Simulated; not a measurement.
The same substitution along the group B, Al, In.

Calculated with an electronic-structure code (gas phase, PBE0-D4/def2-TZVP geometries, no zero-point term in ΔE). CCSD(T)/CBS adds triple-zeta CCSD(T) − MP2 to the extrapolated MP2 energy (def2 sets, frozen cores). This one scheme is used for every species. DFT in def2-TZVPP. def2 core potentials past Kr. For As, In outer-core shells are correlated without core-valence functions, which leaves a few kJ/mol of doubt a bond. Scalar relativity is left out up to krypton. One conformer a species, not always the lowest.

```tsv
reaction	PBE0-D4 (kcal/mol)	HF/CBS(def2) (kcal/mol)	CCSD(T)/CBS(def2) (kcal/mol)
`CNBO` + `[SiH3]N[AsH2]` → `C[AsH]N[SiH3]` + `NBO`	-13.3	-11.4	-14.3
`C[NH][AlH][OH]` + `[SiH3]N[AsH2]` → `C[AsH]N[SiH3]` + `[NH2][AlH][OH]`	-15.6	-13.9	-16.9
`C[NH][InH][OH]` + `[SiH3]N[AsH2]` → `C[AsH]N[SiH3]` + `[NH2][InH][OH]`	-15.6	-13.9	-16.4
```

Largest T1 diagnostic: 0.016, for `[NH2][InH][OH]`.

Wall-clock times of runs on species here: PBE0-D4/def2-TZVP vibrational analysis (7 runs), 44 s to 3.5 min each. They ran on 2 to 4 threads of various AMD EPYC, Arm Neoverse and Intel Xeon processors (where recorded). Some shared hosts; development build.
